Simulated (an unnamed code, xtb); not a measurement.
One start relaxed at several levels (xtb for GFN2-xTB, else the unnamed code in def2-TZVP; correlated levels with the program's default frozen cores; the unnamed code runs restricted): C2H7BO (intended: SMILES CB(C)O), force-field geometry of the drawing.

```xyz
11

C      0.4888     1.3079    -0.3739
B     -0.3862     0.0260    -0.0239
C      0.2775    -1.4160     0.0836
O     -1.8237     0.1734     0.1905
H      0.4085     2.0437     0.4525
H      1.5543     1.0300    -0.5107
H      0.1097     1.7666    -1.3102
H     -0.1895    -2.0916    -0.6623
H      0.1086    -1.8228     1.1019
H      1.3688    -1.3608    -0.1092
H     -1.9169     0.3438     1.1618
```
Charge 0, spin multiplicity 1.

MP2 started from a stationary point reached with PBE0-D3(BJ)/def2-TZVP. Bonds are judged by distance (1.2 times the sum of covalent radii, 1.32 for bridging hydrogen, 1.5 where pieces are held stiffly; atoms across a flat four-ring of two O, N, S or halogen bridges, and doubly bridged s-block atoms, are not joined).

| level | first stationary point | lowering from it (kcal/mol) | final structure | point group | B–C bonds (Å) | B–O bonds (Å) | C–H bonds (Å) | lowest mode (cm⁻¹) | rough cost (core-s, shared machine) |
|---|---|---|---|---|---|---|---|---|---|
| GFN2-xTB | minimum | 0.0 | same bonds | C1 | 1.589 to 1.596 | 1.339 | 1.086 to 1.089 | 42 | - |
| PBE0-D3(BJ) | minimum | 0.0 | same bonds | C1 | 1.569 to 1.576 | 1.364 | 1.091 to 1.097 | 67 | 300 |
| MP2 | minimum | 0.0 | same bonds | C1 | ? | ? | ? | 76 | 500 (from a pre-relaxed start) |

### Question
Estimate the withheld MP2 entries.

### Answer

- MP2, B–C bonds (Å): 1.572 to 1.579
- MP2, B–O bonds (Å): 1.371
- MP2, C–H bonds (Å): 1.090 to 1.095
